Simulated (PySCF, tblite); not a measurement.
Isomers of C7H13FO. Calculated harmonic vibrations of the isolated species, GFN2-xTB (tblite), most abundant isotopes, no scaling. This tight-binding method is rough: wavenumbers can miss measured ones by several per cent, in bad cases by 10 to 20. One conformer each.

Electronic energies: PBE0/pcSseg-1 single points on the GFN2-xTB geometries (PySCF, gas phase).

```csv
SMILES,"electronic energy, lowest = 0 (kcal/mol)"
CC(C)(C)CCC(=O)F,0.2
CCOCC[C@@H]1C[C@H]1F,45.8
CCC(C)(CC)C(=O)F,0.0
CC(C)C(C)(C)C(=O)F,0.4
FC[C@H]1CCCOCC1,25.3
CC[C@@H]1CC[C@H](F)CO1,15.7
```

Problem. How do GFN2-xTB zero-point energies change the relative energies?

Solution. 
```csv
SMILES,ZPE (kcal/mol),of it from modes above 1550 cm⁻¹,electronic (kcal/mol),"with ZPE, lowest = 0 (kcal/mol)",lowest mode (cm⁻¹),rings
CCC(C)(CC)C(=O)F,117.9,58.9,0.0,0.0,34,0
CC(C)(C)CCC(=O)F,117.9,58.8,0.2,0.2,34,0
CC(C)C(C)(C)C(=O)F,117.8,59.1,0.4,0.3,34,0
CC[C@@H]1CC[C@H](F)CO1,119.5,55.2,15.7,17.3,57,1
FC[C@H]1CCCOCC1,120.3,54.9,25.3,27.7,76,1
CCOCC[C@@H]1C[C@H]1F,117.5,55.5,45.8,45.4,32,1
```

The zero-point energies span 2.8 kcal/mol, from `CCOCC[C@@H]1C[C@H]1F` to `FC[C@H]1CCCOCC1`. The order is unchanged.

Problem. And how do the electronic energies of GFN2-xTB itself compare?

Solution. `CCC(C)(CC)C(=O)F` 1.4; `CC(C)(C)CCC(=O)F` 0.3; `CC(C)C(C)(C)C(=O)F` 0.8; `CC[C@@H]1CC[C@H](F)CO1` 0.0; `FC[C@H]1CCCOCC1` 5.7; `CCOCC[C@@H]1C[C@H]1F` 27.8 kcal/mol, lowest = 0. Against the energies above, taken from the same isomer `CCC(C)(CC)C(=O)F`, the largest difference is 21.0 kcal/mol.

Problem. What do entropy and thermal enthalpy add at 298.15 K and 1 bar (rigid rotor, harmonic oscillator, one conformer each)?

Solution. 
```csv
SMILES,point group,symmetry number,S (cal/(mol K)),H − H(0) (kcal/mol),ZPE + H − H(0) − TS (kcal/mol)
CCC(C)(CC)C(=O)F,Cs,1,104.2,7.66,94.5
CC(C)(C)CCC(=O)F,C1,1,101.8,7.35,94.9
CC(C)C(C)(C)C(=O)F,C1,1,102.4,7.59,94.8
CC[C@@H]1CC[C@H](F)CO1,C1,1,93.8,6.39,97.9
FC[C@H]1CCCOCC1,C1,1,91.2,6.10,99.2
CCOCC[C@@H]1C[C@H]1F,C1,1,103.3,7.22,93.9
```

Wall times with 22 atoms in the input, where recorded: PBE0/pcSseg-1 NMR shielding in PySCF (6 runs), 37 s to 2.4 min each. They ran on one thread of various AMD EPYC and Arm Neoverse processors (where recorded). The times give a sense of scale. Some hosts were shared, so the times are rough.
